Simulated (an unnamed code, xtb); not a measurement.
One start relaxed at several levels (xtb for GFN2-xTB, else the unnamed code in def2-TZVP with def2 ECPs; the unnamed code runs unrestricted): NbF3Cl, start shape: square pyramidal with the centre at the apex.

```xyz
5

Nb     0.2584     0.4754     0.6241
Cl    -0.2382     1.5606    -1.8901
F     -2.0335     0.1964     0.4992
F      0.0670    -1.7064     1.3655
F      1.9464    -0.5257    -0.5986
```
Charge 0, spin multiplicity 2.

Bonds are judged by distance (1.2 times the sum of covalent radii, 1.32 for bridging hydrogen, 1.5 where pieces are held stiffly; atoms across a flat four-ring of two O, N, S or halogen bridges, and doubly bridged s-block atoms, are not joined).

The multiplicity alone is fixed; the levels may sit in different spatial states.

```tsv
level	first stationary point	lowering from it (kcal/mol)	final structure	point group	Cl–Nb bonds (Å)	F–Nb bonds (Å)	lowest mode (cm⁻¹)	rough cost (core-s, shared machine)
GFN2-xTB	minimum	0.0	same bonds, four-coordinate with largest angles of 161° and 140°, trans F/F	Cs	2.213	1.777 to 1.852	106	-
PBE0-D3(BJ)	minimum	0.0	[?]	Cs	[?]	[?]	[?]	400
```

**Question.** Estimate the withheld PBE0-D3(BJ) entries.

**Answer.** 
- PBE0-D3(BJ), final structure: same bonds, four-coordinate with largest angles of 130° and 123°
- PBE0-D3(BJ), Cl–Nb bonds (Å): 2.279
- PBE0-D3(BJ), F–Nb bonds (Å): 1.853 to 1.859
- PBE0-D3(BJ), lowest mode (cm⁻¹): 107

Spin–orbit coupling is left out, which matters for heavy atoms. The multiplicity was held at 2; other spin states were not compared, and one may lie lower.
GFN2-xTB: This xTB method has no spin polarisation; the multiplicity only sets the occupations.
PBE0-D3(BJ): At the end point <S²> = 0.75.
